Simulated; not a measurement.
The numbers below are computed, except where a source is named.
Ionisation ladder of hassium, from Hs VI to Hs XIII. Each ion is in the ground configuration listed by NIST, and IE = E(next ion) - E(this ion). Code: a radial shooting solver on a logarithmic mesh with Libxc functionals. Model: Dirac Kohn-Sham, LDA (Slater exchange, Perdew-Wang correlation), spin-unpolarised, spherical densities, finite nucleus; open shells fill j = l - 1/2 first; Fermi nuclear charge, rms radius 5.97 fm (estimated from 0.836 A^(1/3) + 0.57 fm).

species  configuration  E (hartree)  IE, Delta-SCF (eV)  -e(HOMO) (eV)   HOMO  IE, NIST (eV)       kind  error (eV)
Hs VI    [Rn] 5f14 6d3  -42835.4689              64.861         58.238  6d3/2           64.0  semi-emp.      +0.861
Hs VII   [Rn] 5f14 6d2  -42833.0853              78.492         71.583  6d3/2           78.1  semi-emp.      +0.392
Hs VIII  [Rn] 5f14 6d1  -42830.2008              92.649         85.489  6d3/2           91.7  semi-emp.      +0.949
Hs IX        [Rn] 5f14  -42826.7960              157.17         141.04  6p3/2            160     theory        -2.7
Hs X         [Rn] 5f13  -42821.0201              181.68         160.47  6p3/2            174     theory        +7.8
Hs XI        [Rn] 5f12  -42814.3436              207.00         180.50  6p3/2            206     theory        +0.9
Hs XII       [Rn] 5f11  -42806.7365              233.09         201.09  6p3/2            227     theory        +6.1
Hs XIII      [Rn] 5f10  -42798.1705              259.93         222.23  6p3/2            258     theory        +1.9

Reference values: NIST Atomic Spectra Database (exp. = measured, semi-emp. = semi-empirical, theory = theoretical value adopted there). The ionisation energy per charge of the ion left behind rises most, in proportion, at Hs IX ([Rn] 5f14), from 11.581 to 17.463 eV. Against the entries that are not theoretical the mean signed error is +1.0 % and the largest +1.3 %. Spin polarisation and multiplet splitting are left out, so open shells lie too high by an amount that depends on their filling.

Beside tabulated values, note that spin-unpolarised runs miss the spin-polarisation part of the exchange energy of open shells.

Time and hardware: 9 timed runs behind this took 0.23 to 5.4 s of wall time each (median 0.26 s), on one thread (processor not recorded).
